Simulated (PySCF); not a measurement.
C₆H₆, charge -1, doublet, geometry from GFN2-xTB (a state made from the parent by changing its charge; the spin is typed, not shown lowest) (in this run its highest filled SCF level lies above zero, so its values depend strongly on the basis, on diffuse functions most of all); M06/3-21G run with PySCF.

Starting point, a job that works:

The PySCF input:
```python
from pyscf import gto, scf, dft

mol = gto.Mole()
mol.atom = '''
    C    -0.79209486    1.14402906    0.04294872
    C    -1.40815868   -0.08704909   -0.05219417
    C    -0.57965949   -1.28365722   -0.09711679
    C     0.79209486   -1.14402906   -0.04294872
    C     1.40815868    0.08704909    0.05219417
    C     0.57965949    1.28365722    0.09711679
    H    -1.41475422    2.04334103    0.07671036
    H    -2.49017263   -0.17889071   -0.09381208
    H    -1.04845221   -2.26117925   -0.17198459
    H     1.41475422   -2.04334103   -0.07671036
    H     2.49017263    0.17889071    0.09381208
    H     1.04845221    2.26117925    0.17198459
'''
mol.basis = '3-21g'
mol.charge = -1
mol.spin = 1
mol.verbose = 4
mol.build()

mf = dft.UKS(mol)
mf.xc = 'm06'
mf.kernel()
```

It converges to -230.77700 Eh.

Edit:
```diff
 mf.xc = 'm06'
+mf.disp = 'd3-bj'
 mf.kernel()
```

Predict the outcome of the edited job.

The dispersion key is misspelt. The program stops before any SCF cycle: `ValueError: Unknown dispersion version d3-bj.`.

Edit:
```diff
 mol.basis = '3-21g'
-mol.charge = -1
+mol.charge = 0
 mol.spin = 1
```

What happens when this is run?

The charge was typed as 0. The program stops before any SCF cycle: `RuntimeError: Electron number 42 and spin 1 are not consistent`.

Edit:
```diff
 mf = dft.UKS(mol)
-mf.xc = 'm06'
+mf0 = mf
+mf = mf0.density_fit(auxbasis='def2-universal-jkfit')
+mf0.xc = 'm06'
 mf.kernel()
```

Predict the outcome of the edited job.

xc was set on the first object after density_fit() had made a second one. The run ends without an error, but with the wrong result: -228.75246 Eh against -230.77700 Eh for the correct input (2.02 Eh). Signs: functional in use LDA,VWN in place of m06; <S^2> 0.75 in place of 0.76.

Edit:
```diff
 mol.charge = -1
-mol.spin = 1
 mol.build()
```

What happens when this is run?

spin was left out for an open shell. The program stops before any SCF cycle: `RuntimeError: Electron number 43 and spin 0 are not consistent`.
